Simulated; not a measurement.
The numbers below are computed, except where a source is named.
All-electron atom: Th+ in [Rn] 6d1 7s2. Level of theory: Dirac Kohn-Sham, PBE, spin-unpolarised, spherical densities, point nucleus; open shells are shared between the two j in proportion to 2j + 1 (a radial shooting solver on a logarithmic mesh with Libxc functionals).

X-ray form factor f0, the Fourier transform of the density (f0(0) = 89):

sin(theta)/lambda (1/angstrom),f0 (electrons)
0.05,87.452
0.1,83.709
0.15,79.290
0.2,74.959
0.25,70.865
0.3,67.023
0.4,60.152
0.5,54.284
0.6,49.181
0.8,40.796
1,34.410
1.25,28.271
1.5,23.460
2,17.171

The calculation behind this took 0.22 s (wall time) on one thread (processor not recorded).
